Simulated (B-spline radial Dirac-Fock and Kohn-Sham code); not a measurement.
# At⁴⁵⁺: scattering cross sections and density moments

System: astatine as At⁴⁵⁺, 1s2 2s2 2p6 3s2 3p6 3d10 4s2 4p6 4d4.

Calculated with a radial B-spline solver, using configuration-average Dirac-Fock orbitals.

- Sum of ⟨r⟩: 7.451 bohr
- Sum of ⟨r²⟩: 2.161 bohr²
- Sum of ⟨1/r⟩: 605.85 per bohr
- Langevin diamagnetic susceptibility: -1.71 × 10⁻⁶ cm³/mol
- Lamb shielding (α²/3)Σ⟨1/r⟩: 10750 ppm

Coherent scattering is the Thomson cross section weighted by f₀², without anomalous dispersion; incoherent scattering is Klein-Nishina weighted by S. The Lamb formula is the non-relativistic shielding expression. Electron correlation is left out. A dash stands where the photon energy is too low for the impulse approximation behind that column.

```csv
hν (keV),coherent (b),incoherent (b),incoherent per electron (b)
1,1062,–,–
5,999.5,–,–
10,844.6,–,–
17.4793,599.2,5.016,0.125
20,532.8,5.825,0.146
30,352.3,8.433,0.211
200,19.81,13.90,0.348
500,3.732,10.98,0.275
```

Incoherent scattering overtakes coherent scattering between 200 and 500 keV.
